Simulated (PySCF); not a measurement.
PySCF job for C₂H₁₄Si₄, SMILES [SiH3]C[SiH2][SiH2]C[SiH3], B3LYP/def2-TZVP. Geometry: PBE0-D3(BJ)/def2-SVP. The structure was generated by enumeration, and PubChem lists no compound with its InChIKey, so it may never have been made. One conformer was computed; it need not be the lowest.

```python
import numpy as np
from pyscf import gto, scf, dft, lo
from pyscf.data import radii

mol = gto.M(
    atom='''
    Si    3.67029114    1.13309887   -0.37061382
    C     2.37991904   -0.00532443    0.39179723
    Si    0.62860417    0.23045379   -0.27642564
    Si   -0.86136508   -1.26842894    0.74992826
    C    -2.55993849   -1.27735386   -0.07625832
    Si   -3.37504536    0.41299618   -0.21575618
    H     3.74719475    0.90930812   -1.84719763
    H     3.30561085    2.56278761   -0.12785426
    H     5.02377920    0.88349045    0.21677049
    H     2.68440060   -1.05291587    0.22573051
    H     2.36505459    0.15387388    1.48379065
    H     0.18492693    1.64106721   -0.03659156
    H     0.61618655    0.00649247   -1.75901399
    H    -1.00503604   -0.88684989    2.19257159
    H    -0.25730726   -2.64087022    0.71124144
    H    -2.45362049   -1.69698832   -1.09138203
    H    -3.22376579   -1.95645040    0.48560686
    H    -3.45716880    1.06716418    1.12657749
    H    -4.75700229    0.30020807   -0.77603306
    H    -2.56792466    1.29207404   -1.11730628
    ''',
    basis='def2-TZVP',
    charge=0,
    spin=0,
    max_memory=1600,
    verbose=4,
)
mf = dft.RKS(mol, xc='b3lyp').density_fit(auxbasis='def2-universal-jkfit')
mf.grids.level = 3
mf.conv_tol = 1e-10
mf.max_cycle = 100
mf.kernel()
mf.analyze()

# [left out here: the lines that compute and print the populations, bond orders and multipoles]
```

Log of the run:

```
PySCF version 2.14.0

[INPUT] verbose = 4
[INPUT] num. atoms = 20
[INPUT] num. electrons = 82
[INPUT] charge = 0
[INPUT] spin (= nelec alpha-beta = 2S) = 0
[INPUT] symmetry False subgroup None
[INPUT] Mole.unit = angstrom
[INPUT] Symbol           X                Y                Z      unit          X                Y                Z       unit  Magmom
[INPUT]  1 Si     3.670291140000   1.133098870000  -0.370613820000 AA    6.935845052018   2.141246536354  -0.700358617779 Bohr   0.0
[INPUT]  2 C      2.379919040000  -0.005324430000   0.391797230000 AA    4.497395184238  -0.010061714469   0.740389461063 Bohr   0.0
[INPUT]  3 Si     0.628604170000   0.230453790000  -0.276425640000 AA    1.187889722060   0.435494547468  -0.522368753408 Bohr   0.0
[INPUT]  4 Si    -0.861365080000  -1.268428940000   0.749928260000 AA   -1.627744094464  -2.396983305072   1.417159024472 Bohr   0.0
[INPUT]  5 C     -2.559938490000  -1.277353860000  -0.076258320000 AA   -4.837582641833  -2.413848959556  -0.144107339519 Bohr   0.0
[INPUT]  6 Si    -3.375045360000   0.412996180000  -0.215756180000 AA   -6.377911388384   0.780449670692  -0.407720089882 Bohr   0.0
[INPUT]  7 H      3.747194750000   0.909308120000  -1.847197630000 AA    7.081171812908   1.718343309643  -3.490697618646 Bohr   0.0
[INPUT]  8 H      3.305610850000   2.562787610000  -0.127854260000 AA    6.246699180891   4.842966698329  -0.241609535259 Bohr   0.0
[INPUT]  9 H      5.023779200000   0.883490450000   0.216770490000 AA    9.493566798287   1.669554984169   0.409636857988 Bohr   0.0
[INPUT] 10 H      2.684400600000  -1.052915870000   0.225730510000 AA    5.072781942618  -1.989722626508   0.426568841858 Bohr   0.0
[INPUT] 11 H      2.365054590000   0.153873880000   1.483790650000 AA    4.469305444746   0.290779490924   2.803957954690 Bohr   0.0
[INPUT] 12 H      0.184926930000   1.641067210000  -0.036591560000 AA    0.349461250757   3.101167578904  -0.069148026871 Bohr   0.0
[INPUT] 13 H      0.616186550000   0.006492470000  -1.759013990000 AA    1.164423821141   0.012268990172  -3.324054690378 Bohr   0.0
[INPUT] 14 H     -1.005036040000  -0.886849890000   2.192571590000 AA   -1.899242860917  -1.675903405701   4.143359813602 Bohr   0.0
[INPUT] 15 H     -0.257307260000  -2.640870220000   0.711241440000 AA   -0.486240251262  -4.990521446320   1.344051530041 Bohr   0.0
[INPUT] 16 H     -2.453620490000  -1.696988320000  -1.091382030000 AA   -4.636670739721  -3.206843161386  -2.062413133972 Bohr   0.0
[INPUT] 17 H     -3.223765790000  -1.956450400000   0.485606860000 AA   -6.092034432842  -3.697155432296   0.917663969610 Bohr   0.0
[INPUT] 18 H     -3.457168800000   1.067164180000   1.126577490000 AA   -6.533102198391   2.016648030146   2.128922914200 Bohr   0.0
[INPUT] 19 H     -4.757002290000   0.300208070000  -0.776033060000 AA   -8.989431502029   0.567311032684  -1.466489947008 Bohr   0.0
[INPUT] 20 H     -2.567924660000   1.292074040000  -1.117306280000 AA   -4.852674315917   2.441666068260  -2.111402866457 Bohr   0.0

nuclear repulsion = 486.544002445446
number of shells = 130
number of NR pGTOs = 456
number of NR cGTOs = 294
basis = def2-TZVP
ecp = {}


******** <class 'pyscf.df.df_jk.DFRKS'> ********
method = DFRKS
initial guess = minao
damping factor = 0
level_shift factor = 0
DIIS = <class 'pyscf.scf.diis.CDIIS'>
diis_start_cycle = 1
diis_space = 8
diis_damp = 0
SCF conv_tol = 1e-10
SCF conv_tol_grad = None
SCF max_cycles = 100
direct_scf = False
XC library pyscf.dft.libxc version 7.1.2
    S. Lehtola, C. Steigemann, M. J. T. Oliveira, and M. A. L. Marques,  SoftwareX 7, 1–5 (2018)
XC functionals = b3lyp
    P. J. Stephens, F. J. Devlin, C. F. Chabalowski, and M. J. Frisch,  J. Phys. Chem. 98, 11623 (1994)
radial grids:
    Treutler-Ahlrichs [JCP 102, 346 (1995); DOI:10.1063/1.469408] (M4) radial grids

becke partition: Becke, JCP 88, 2547 (1988); DOI:10.1063/1.454033
pruning grids: <function nwchem_prune>
grids dens level: 3
symmetrized grids: False
atomic radii adjust function: <function treutler_atomic_radii_adjust>
small_rho_cutoff = 0
Set gradient conv threshold to 1e-05
Initial guess from minao.
tot grids = 242272
******** <class 'pyscf.df.df.DF'> ********
auxbasis = def2-universal-jkfit
init E= -1242.48367805592
  HOMO = -0.292189908493004  LUMO = -0.0603017711408249  gap/eV = 6.31000
cycle= 1 E= -1242.70906550433  delta_E= -0.225  |g|= 0.533  |ddm|= 3.12
  HOMO = -0.239763485082765  LUMO = -0.00246570163479343  gap/eV = 6.45720
cycle= 2 E= -1242.65954104193  delta_E= 0.0495  |g|= 0.66  |ddm|= 0.788
  HOMO = -0.277131945381875  LUMO = -0.0192585070107256  gap/eV = 7.01709
cycle= 3 E= -1242.77351253411  delta_E= -0.114  |g|= 0.0651  |ddm|= 0.491
  HOMO = -0.275372426699043  LUMO = -0.0178460981783886  gap/eV = 7.00765
cycle= 4 E= -1242.77471403462  delta_E= -0.0012  |g|= 0.0113  |ddm|= 0.0588
  HOMO = -0.276720744211477  LUMO = -0.0184091348261539  gap/eV = 7.02902
cycle= 5 E= -1242.77474001183  delta_E= -2.6e-05  |g|= 0.00222  |ddm|= 0.0112
[...]
pop of  4 C 4py           0.00054
pop of  4 C 4pz           0.00049
pop of  4 C 3dxy          0.00041
pop of  4 C 3dyz          0.00039
pop of  4 C 3dz^2         0.00091
pop of  4 C 3dxz          0.00072
pop of  4 C 3dx2-y2       0.00067
pop of  4 C 4dxy          0.00043
pop of  4 C 4dyz          0.00036
pop of  4 C 4dz^2         0.00022
pop of  4 C 4dxz          0.00021
pop of  4 C 4dx2-y2       0.00017
pop of  4 C 4f-3          0.00010
pop of  4 C 4f-2          0.00034
pop of  4 C 4f-1          0.00054
pop of  4 C 4f+0          0.00051
pop of  4 C 4f+1          0.00006
pop of  4 C 4f+2          0.00022
pop of  4 C 4f+3          0.00060
pop of  5 Si 1s           1.99999
pop of  5 Si 2s           1.99964
pop of  5 Si 3s           1.06904
pop of  5 Si 4s           0.00336
pop of  5 Si 5s           0.00023
pop of  5 Si 2px          1.99985
pop of  5 Si 2py          1.99985
pop of  5 Si 2pz          1.99985
pop of  5 Si 3px          0.81163
pop of  5 Si 3py          0.71642
pop of  5 Si 3pz          0.82635
pop of  5 Si 4px          0.00668
pop of  5 Si 4py          0.00770
pop of  5 Si 4pz          0.00787
pop of  5 Si 5px          0.00086
pop of  5 Si 5py          0.00101
pop of  5 Si 5pz          0.00061
pop of  5 Si 6px          0.00009
pop of  5 Si 6py          0.00011
pop of  5 Si 6pz          0.00007
pop of  5 Si 3dxy         0.00531
pop of  5 Si 3dyz         0.00570
pop of  5 Si 3dz^2        0.00532
pop of  5 Si 3dxz         0.00472
pop of  5 Si 3dx2-y2      0.00527
pop of  5 Si 4dxy         0.00110
pop of  5 Si 4dyz         0.00216
pop of  5 Si 4dz^2        0.00108
pop of  5 Si 4dxz         0.00140
pop of  5 Si 4dx2-y2      0.00220
pop of  5 Si 4f-3         0.00007
pop of  5 Si 4f-2         0.00035
pop of  5 Si 4f-1         0.00070
pop of  5 Si 4f+0         0.00029
pop of  5 Si 4f+1         0.00004
pop of  5 Si 4f+2         0.00022
pop of  5 Si 4f+3         0.00058
pop of  6 H 1s            1.09716
pop of  6 H 2s            0.00264
pop of  6 H 3s            0.00057
pop of  6 H 2px           0.00004
pop of  6 H 2py           0.00011
pop of  6 H 2pz           0.00365
pop of  7 H 1s            1.09670
pop of  7 H 2s            0.00265
pop of  7 H 3s            0.00057
pop of  7 H 2px           0.00027
pop of  7 H 2py           0.00341
pop of  7 H 2pz           0.00012
pop of  8 H 1s            1.09588
pop of  8 H 2s            0.00273
pop of  8 H 3s            0.00059
pop of  8 H 2px           0.00295
pop of  8 H 2py           0.00015
pop of  8 H 2pz           0.00061
pop of  9 H 1s            0.86217
pop of  9 H 2s            0.00381
pop of  9 H 3s            0.00237
pop of  9 H 2px           0.00018
pop of  9 H 2py           0.00053
pop of  9 H 2pz           0.00004
pop of  10 H 1s           0.86223
pop of  10 H 2s           0.00382
pop of  10 H 3s           0.00237
pop of  10 H 2px          0.00014
pop of  10 H 2py          0.00005
pop of  10 H 2pz          0.00056
pop of  11 H 1s           1.08944
pop of  11 H 2s           0.00263
pop of  11 H 3s           0.00056
pop of  11 H 2px          0.00030
pop of  11 H 2py          0.00302
pop of  11 H 2pz          0.00011
pop of  12 H 1s           1.09328
pop of  12 H 2s           0.00270
pop of  12 H 3s           0.00058
pop of  12 H 2px          0.00004
pop of  12 H 2py          0.00008
pop of  12 H 2pz          0.00326
pop of  13 H 1s           1.09261
pop of  13 H 2s           0.00266
pop of  13 H 3s           0.00056
pop of  13 H 2px          0.00009
pop of  13 H 2py          0.00023
pop of  13 H 2pz          0.00308
pop of  14 H 1s           1.09175
pop of  14 H 2s           0.00270
pop of  14 H 3s           0.00057
pop of  14 H 2px          0.00051
pop of  14 H 2py          0.00277
pop of  14 H 2pz          0.00003
pop of  15 H 1s           0.86109
pop of  15 H 2s           0.00378
pop of  15 H 3s           0.00237
pop of  15 H 2px          0.00011
pop of  15 H 2py          0.00018
pop of  15 H 2pz          0.00047
pop of  16 H 1s           0.86008
pop of  16 H 2s           0.00387
pop of  16 H 3s           0.00237
pop of  16 H 2px          0.00030
pop of  16 H 2py          0.00029
pop of  16 H 2pz          0.00015
pop of  17 H 1s           1.09714
pop of  17 H 2s           0.00271
pop of  17 H 3s           0.00059
pop of  17 H 2px          0.00003
pop of  17 H 2py          0.00073
pop of  17 H 2pz          0.00305
pop of  18 H 1s           1.09342
pop of  18 H 2s           0.00284
pop of  18 H 3s           0.00055
pop of  18 H 2px          0.00309
pop of  18 H 2py          0.00008
pop of  18 H 2pz          0.00052
pop of  19 H 1s           1.09684
pop of  19 H 2s           0.00266
pop of  19 H 3s           0.00057
pop of  19 H 2px          0.00108
pop of  19 H 2py          0.00133
pop of  19 H 2pz          0.00139
 [note: PySCF takes these on meta-Lowdin orbitals]
 ** Mulliken atomic charges  **
charge of    0Si =      0.51549
charge of    1C =     -0.66645
charge of    2Si =      0.39327
charge of    3Si =      0.39947
charge of    4C =     -0.66771
charge of    5Si =      0.51227
charge of    6H =     -0.10416
charge of    7H =     -0.10372
charge of    8H =     -0.10290
charge of    9H =      0.13090
charge of   10H =      0.13083
charge of   11H =     -0.09607
charge of   12H =     -0.09995
charge of   13H =     -0.09923
charge of   14H =     -0.09834
charge of   15H =      0.13201
charge of   16H =      0.13293
charge of   17H =     -0.10425
charge of   18H =     -0.10051
charge of   19H =     -0.10388
Dipole moment(X, Y, Z, Debye): -0.28760, -1.23632,  0.28767
Mulliken charges [ 0.2458 -0.4193  0.1746  0.1785 -0.4104  0.2371 -0.0541 -0.0531 -0.0582
  0.1274  0.1276 -0.04   -0.0499 -0.0505 -0.0537  0.1279  0.1275 -0.0519
 -0.0564 -0.0487] spin [0. 0. 0. 0. 0. 0. 0. 0. 0. 0. 0. 0. 0. 0. 0. 0. 0. 0. 0. 0.]
lowdin charges [ 0.2462 -0.5355  0.1693  0.1726 -0.535   0.2468 -0.0409 -0.0406 -0.0442
  0.1503  0.1507 -0.027  -0.0295 -0.0301 -0.0322  0.1516  0.1497 -0.0402
 -0.0437 -0.0383] spin [0. 0. 0. 0. 0. 0. 0. 0. 0. 0. 0. 0. 0. 0. 0. 0. 0. 0. 0. 0.]
meta_lowdin charges [ 0.5155 -0.6665  0.3933  0.3995 -0.6677  0.5123 -0.1042 -0.1037 -0.1029
  0.1309  0.1308 -0.0961 -0.0999 -0.0992 -0.0983  0.132   0.1329 -0.1042
 -0.1005 -0.1039] spin [0. 0. 0. 0. 0. 0. 0. 0. 0. 0. 0. 0. 0. 0. 0. 0. 0. 0. 0. 0.]
IAO charges [ 0.6552 -0.8232  0.492   0.5024 -0.8259  0.6523 -0.1335 -0.1331 -0.1313
  0.1588  0.1588 -0.1222 -0.126  -0.1256 -0.1238  0.1599  0.1607 -0.1335
 -0.1283 -0.1334] spin [0. 0. 0. 0. 0. 0. 0. 0. 0. 0. 0. 0. 0. 0. 0. 0. 0. 0. 0. 0.]
bond order Si1-C2: Mayer 0.974, Wiberg (Lowdin) 1.218
bond order Si1-Si3: Mayer 0.050, Wiberg (Lowdin) 0.194
bond order C2-Si3: Mayer 0.971, Wiberg (Lowdin) 1.187
bond order Si3-Si4: Mayer 0.936, Wiberg (Lowdin) 1.069
bond order Si4-C5: Mayer 0.956, Wiberg (Lowdin) 1.192
bond order Si4-Si6: Mayer 0.052, Wiberg (Lowdin) 0.192
bond order C5-Si6: Mayer 0.975, Wiberg (Lowdin) 1.219
bond order Si1-H7: Mayer 0.953, Wiberg (Lowdin) 0.953
bond order Si1-H8: Mayer 0.954, Wiberg (Lowdin) 0.953
bond order Si1-H9: Mayer 0.950, Wiberg (Lowdin) 0.952
bond order C2-H10: Mayer 0.925, Wiberg (Lowdin) 0.839
bond order C2-H11: Mayer 0.925, Wiberg (Lowdin) 0.839
bond order Si3-H12: Mayer 0.942, Wiberg (Lowdin) 0.915
bond order Si3-H13: Mayer 0.938, Wiberg (Lowdin) 0.917
bond order Si4-H14: Mayer 0.939, Wiberg (Lowdin) 0.917
bond order Si4-H15: Mayer 0.937, Wiberg (Lowdin) 0.915
bond order C5-H16: Mayer 0.924, Wiberg (Lowdin) 0.838
bond order C5-H17: Mayer 0.925, Wiberg (Lowdin) 0.839
bond order Si6-H18: Mayer 0.953, Wiberg (Lowdin) 0.952
bond order Si6-H19: Mayer 0.951, Wiberg (Lowdin) 0.951
bond order Si6-H20: Mayer 0.952, Wiberg (Lowdin) 0.947
dipole / D [-0.2876 -1.2363  0.2877] traceless quadrupole (Buckingham) / D A [[-1.1617  1.0768  2.2432]
 [ 1.0768  0.389   1.9841]
 [ 2.2432  1.9841  0.7727]]
ESP charges [ 0.2999 -0.4459  0.3446  0.1447 -0.3656  0.3019 -0.0811 -0.078  -0.0872
  0.1445  0.1455 -0.0955 -0.0942 -0.0671 -0.0825  0.1295  0.1434 -0.0759
 -0.0924 -0.0885]
```

The run converged.
